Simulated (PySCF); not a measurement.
Species: C₂H₉FGeSi.
SMILES: `C[SiH2][GeH2][CH2]F`

Torsions of this conformer, `[CH3:1][SiH2:2][GeH2:3][CH2:4][F:5]`: C1–Si2–Ge3–C4 40°, Si2–Ge3–C4–F5 38°.

The closed-shell ground state was solved at several levels (PySCF, density fitting, gas phase). One conformer (not necessarily the lowest) at the PBE0-D3(BJ)/def2-SVP geometry, without solvent, vibrations or thermal averaging. Relativistic effects, spin–orbit coupling among them, are left out although an element past zinc is present.

| level | basis functions | total energy (Eh) | HOMO (eV) | LUMO (eV) | gap (eV) | dipole (D) |
| --- | --- | --- | --- | --- | --- | --- |
| LC-wPBE/pcSseg-1 | 161 | -2547.2599 | -10.46 | 2.41 | 12.87 | 1.44 |
| PBE0/STO-3G | 51 | -2517.7930 | -4.30 | 6.16 | 10.46 | 0.82 |
| OPBE/pcSseg-1 | 161 | -2548.1808 | -6.67 | -0.32 | 6.35 | 1.32 |
| KT2/pcSseg-1 | 161 | -2561.4646 | -6.79 | -0.70 | 6.09 | 1.31 |
| PBE0/pcSseg-1 | 161 | -2547.1308 | -7.89 | 0.25 | 8.14 | 1.41 |
| B97-D/pcSseg-1 | 161 | -2548.6492 | -6.68 | -0.40 | 6.28 | 1.33 |
| HF/pcSseg-1 | 161 | -2544.4148 | -10.53 | 3.29 | 13.82 | 1.63 |
| PBE0/cc-pVDZ | 132 | -2547.3479 | -7.71 | 0.53 | 8.24 | 1.36 |
| PBE0/aug-cc-pVDZ | 213 | -2547.3661 | -7.80 | -0.32 | 7.48 | 1.38 |
| BHandHLYP/pcSseg-1 | 161 | -2547.5892 | -8.93 | 1.09 | 10.02 | 1.50 |
| BP86/pcSseg-1 | 161 | -2548.0227 | -6.80 | -0.59 | 6.21 | 1.34 |

**Question.** What might mPW1PW91/pcSseg-1 (161 basis functions) give for the same quantities?

**Answer.** Total energy -2547.8545 Eh, HOMO -7.92 eV, LUMO 0.27 eV, gap 8.19 eV, dipole 1.42 D.

**Question.** Over all these levels, which gives the widest orbital gap and which the narrowest?

**Answer.** HF/pcSseg-1 (Hartree–Fock, all exact exchange) has the widest, 13.82 eV, and KT2/pcSseg-1 (GGA) the narrowest, 6.09 eV. The two share the basis. From the narrowest to the widest the HOMO moves by -3.74 eV and the LUMO by +3.99 eV.

**Question.** How much does the basis alone move the frontier levels among the 4 PBE0 rows?

**Answer.** The HOMO by 3.59 eV and the LUMO by 6.48 eV. By rising basis size (HOMO, LUMO in eV): STO-3G -4.30, 6.16; cc-pVDZ -7.71, 0.53; pcSseg-1 -7.89, 0.25; aug-cc-pVDZ -7.80, -0.32.

**Question.** In the pcSseg-1 basis, how does the gap go with the fixed share of exact exchange?

**Answer.** KT2 (0 %) 6.09 eV; BP86 (0 %) 6.21 eV; B97-D (0 %) 6.28 eV; OPBE (0 %) 6.35 eV; PBE0 (25 %) 8.14 eV; mPW1PW91 (25 %) 8.19 eV; BHandHLYP (50 %) 10.02 eV; HF (100 %) 13.82 eV. Each rise in the share widens the gap here.

**Question.** How far do the dipole and the HOMO energy spread over the levels?

**Answer.** The dipole runs from 0.82 to 1.63 D (mean 1.35 D) and the HOMO from -10.53 to -4.30 eV.

The pairwise dispersion term of B97-D wasn't added to the energies; at a given geometry it leaves orbitals and properties as they are.

Cost: 12 timed runs behind this (inputs of 14 atoms) took 4.6 to 32 s of wall time each (median 19 s), on one thread of Arm Neoverse V2. For example: PBE0/STO-3G NMR shielding, 4.6 s; PBE0/cc-pVDZ NMR shielding, 16 s; mPW1PW91/pcSseg-1 NMR shielding, 17 s; KT2/pcSseg-1 NMR shielding, 21 s; BP86/pcSseg-1 NMR shielding, 22 s; PBE0/aug-cc-pVDZ NMR shielding, 32 s. This isn't a like-for-like benchmark. The hosts were shared with other jobs, which can slow a run.
